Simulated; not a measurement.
Question: Species: U LXIII. Configuration: [Ar] 3d10 4s2. Method: Dirac Kohn-Sham, PBE, spin-unpolarised, spherical densities, finite nucleus; Fermi nuclear charge, rms radius 5.8571 fm; computed with a radial shooting solver on a logarithmic mesh with Libxc functionals. Some entries of the table are withheld. Estimate them.

orbital,occ.,eigenvalue (eV),<r^2> (bohr^2)
1s1/2,2,-119528.0,0.0002621
2s1/2,2,-25402.14,0.003842
2p1/2,2,-24674.66,0.002642
2p3/2,4,-20827.56,0.003794
3s1/2,2,-9048.681,0.02400
3p1/2,2,-8724.681,(1)
3p3/2,4,-7797.585,(2)
3d3/2,4,-7296.340,0.02000
3d5/2,6,-7104.422,0.02143
4s1/2,2,-4495.620,0.09154
4p1/2,0,(3),0.08856
4p3/2,0,(4),0.1040
5s1/2,0,-2687.526,(5)

Answer: 
(1) 3p1/2 <r^2> (bohr^2): 0.02145
(2) 3p3/2 <r^2> (bohr^2): 0.02692
(3) 4p1/2 eigenvalue (eV): -4352.976
(4) 4p3/2 eigenvalue (eV): -4025.657
(5) 5s1/2 <r^2> (bohr^2): 0.2510

Run time: the run behind this took 0.07 s (wall time) on one thread (processor not recorded).
